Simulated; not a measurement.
Reaction (ligand exchange at the Si–C bond): `C[SiH2][SiH2]C` + NH₃ → `C[SiH2][SiH2]N` + CH₄

Calculated with an electronic-structure code (gas phase, PBE0-D4/def2-TZVP geometries, no zero-point term in ΔE). CCSD(T)/CBS adds triple-zeta CCSD(T) − MP2 to the extrapolated MP2 energy (def2 sets, frozen cores). This one scheme is used for every species. Functionals use def2-TZVPP. B3LYP here is the variant with VWN-RPA as its local correlation; programs differ in this. One conformer a species, not always the lowest.

| level | ΔE (kJ/mol) |
| --- | --- |
| B3LYP-D4 | -48.6 |
| ωB97X-V | -46.3 |
| ωB97M-V | -46.0 |
| r2SCAN | -46.2 |
| B3LYP | -50.2 |
| CCSD(T)/def2-TZVPP | -44.6 |
| MP2/def2-QZVPP | -46.8 |
| SCS-MP2/def2-QZVPP | -49.0 |

Problem. What does CCSD(T)/CBS give? (Estimate.)

Solution. The program gave: -45.0 kJ/mol. The listed levels differ from it by -3.6, -1.3, -1.0, -1.2, -5.2, 0.4, -1.8, -4.0 kJ/mol.

Largest T1 diagnostic among the species: 0.011.

In def2-TZVPP, CCSD(T) changes the Hartree–Fock value by +12.0 kJ/mol (the triples alone add +1.5 kJ/mol) and MP2 changes it by +10.2 kJ/mol.

CCSD(T)/CBS has its own doubt, a few kJ/mol and more with outer-core shells, so smaller differences from it don't rank the levels.

Wall-clock times of runs on species here (4 to 14 atoms): B97M-V/def2-TZVPP single point (3 runs), 1 to 8.5 s each; CCSD(T)/def2-TZVPP single point (4 runs), 0.55 s to 2.1 min each. They ran on 2 to 4 threads of various AMD EPYC, Arm Neoverse and Intel Xeon processors (where recorded). Some hosts were shared with other jobs. The program was a development build.
